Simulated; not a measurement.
Results of a calculation; reference values are marked as such.
All-electron atom: I4+ in [Kr] 4d10 5s2 5p1. Level of theory: scalar-relativistic Kohn-Sham, BLYP, spin-polarised, spherical densities, finite nucleus; open shells are filled with parallel spins first (spin-orbit coupling, left out, can overturn this in heavy ions); Fermi nuclear charge, rms radius 4.75 fm (a radial shooting solver on a logarithmic mesh with Libxc functionals).

Normalised radial functions P(r) = r R(r), r in bohr:

r          5s down
0.0009447   0.0253
0.001091    0.0287
0.00126     0.0324
0.001455    0.0366
0.001681    0.0413
0.001941    0.0465
0.002241    0.0521
0.002589    0.0583
0.003014    0.0655
0.00348     0.0727
0.004019    0.0804
0.004642    0.0884
0.005361    0.0967
0.006191    0.1048
0.00715     0.1126
0.008258    0.1197
0.009537    0.1255
0.01101     0.1294
0.01272     0.1306
0.01469     0.1283
0.01696     0.1214
0.01959     0.1091
0.02263     0.0902
0.02613     0.0643
0.03042     0.0290
0.03513    -0.0113
0.04057    -0.0568
0.04686    -0.1046
0.05412    -0.1500
0.0625     -0.1873
0.07218    -0.2093
0.08336    -0.2089
0.09627    -0.1799
0.1112     -0.1197
0.1284     -0.0309
0.1483      0.0768
0.1713      0.1861
0.1978      0.2734
0.2284      0.3139
0.2638      0.2873
0.3071      0.1786
0.3546      0.0118
0.4096     -0.1837
0.473      -0.3593
0.5463     -0.4632
0.6309     -0.4554
0.7286     -0.3216
0.8415     -0.0815
0.9718      0.2172
1.122       0.5120
1.296       0.7439
1.497       0.8712
1.729       0.8796
1.996       0.7830
2.306       0.6186
2.663       0.4329
3.1         0.2582
3.58        0.1366
4.135       0.0612
4.775       0.0227
5.514       0.0068
6.369       0.0016
7.355       0.0003
8.494       0.0000

5s down: eigenvalue -56.995 eV, 4 radial nodes at r = 0.0338, 0.134, 0.358, 0.877 bohr, <r> = 1.78 bohr, 90 % of the charge inside 2.55 bohr.

Time and hardware: the calculation behind this took 0.23 s (wall time) on one thread (processor not recorded).
